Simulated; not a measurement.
A nudged elastic band was laid between two geometries of ClGeH6OSbSi (11 atoms, charge 0, multiplicity 1).

The calculation used RKS PBE-D4/def2-SVP.

- movable images: 5
- climbing image: yes
- spring: 5.0 eV/Å²
- optimiser: quadratic models (default)
- start path: IDPP
- force threshold: 0.05 eV/Å
- iteration limit: 60
- end points: relaxed

Image 0:

```xyz
11
Properties=species:S:1:pos:R:3
O -0.352 1.204 1.410
Si 1.130 1.206 0.622
Sb 1.573 -0.932 -0.848
Ge -1.048 -1.291 -0.923
Cl -1.997 0.701 -1.261
H -1.103 1.275 0.779
H 1.301 2.390 -0.297
H 2.184 1.236 1.690
H 1.615 -1.899 0.593
H -1.546 -2.131 -2.133
H -1.691 -1.815 0.388
```

Image 6:

```xyz
11
Properties=species:S:1:pos:R:3
O 1.780 0.776 2.243
Si 0.854 0.914 0.839
Sb 1.154 -1.235 -0.639
Ge -1.260 -0.717 -1.587
Cl -1.184 1.418 -2.133
H 1.508 0.060 2.844
H -0.606 1.133 1.151
H 1.419 2.092 0.109
H 0.442 -2.175 0.643
H -1.629 -1.468 -2.897
H -2.413 -0.854 -0.552
```

What changes between the two ends?

No bond is made or broken. The dihedral H7–Si2–Sb3–Ge4 goes from -103 to 29°.

What energy profile does the band end with?

It converged. The highest image is number 4 of 0 to 6, 24.7 kJ/mol above the first end and 4.8 kJ/mol above the last; the last end lies 20.0 kJ/mol above the first. A vibrational analysis at the climbing image gives one clearly imaginary mode, 48i cm⁻¹: a first-order saddle point.

```json
{"image": "0", "path coordinate (Å)": "0.00", "energy (kJ/mol)": "0.0", "dihedral H7–Si2–Sb3–Ge4 (°)": "-103"}
{"image": "1", "path coordinate (Å)": "1.11", "energy (kJ/mol)": "8.7", "dihedral H7–Si2–Sb3–Ge4 (°)": "-80"}
{"image": "2", "path coordinate (Å)": "2.21", "energy (kJ/mol)": "19.5", "dihedral H7–Si2–Sb3–Ge4 (°)": "-65"}
{"image": "3", "path coordinate (Å)": "3.33", "energy (kJ/mol)": "23.0", "dihedral H7–Si2–Sb3–Ge4 (°)": "-47"}
{"image": "4", "path coordinate (Å)": "4.44", "energy (kJ/mol)": "24.7", "dihedral H7–Si2–Sb3–Ge4 (°)": "-24"}
{"image": "5", "path coordinate (Å)": "5.67", "energy (kJ/mol)": "22.5", "dihedral H7–Si2–Sb3–Ge4 (°)": "4"}
{"image": "6", "path coordinate (Å)": "6.90", "energy (kJ/mol)": "20.0", "dihedral H7–Si2–Sb3–Ge4 (°)": "29"}
```

What is the geometry of the highest image?


```xyz
11
Properties=species:S:1:pos:R:3
O 0.644 0.689 2.493
Si 0.999 1.035 0.884
Sb 1.366 -1.134 -0.562
Ge -1.067 -0.834 -1.558
Cl -1.025 1.061 -2.672
H -0.146 0.140 2.639
H -0.052 1.888 0.218
H 2.295 1.789 0.927
H 0.712 -2.079 0.744
H -1.460 -1.927 -2.592
H -2.200 -0.686 -0.500
```

What are the harmonic wavenumbers there?

48i, 31, 69, 86, 146, 211, 234, 291, 389, 397, 480, 498, 504, 610, 690, 706, 789, 825, 844, 882, 915, 1852, 2036, 2062, 2129, 2181, 3765 cm⁻¹.

The run took 6.7 min on 2 threads of Arm Neoverse V1, on a shared host, peak memory 0.23 GiB.
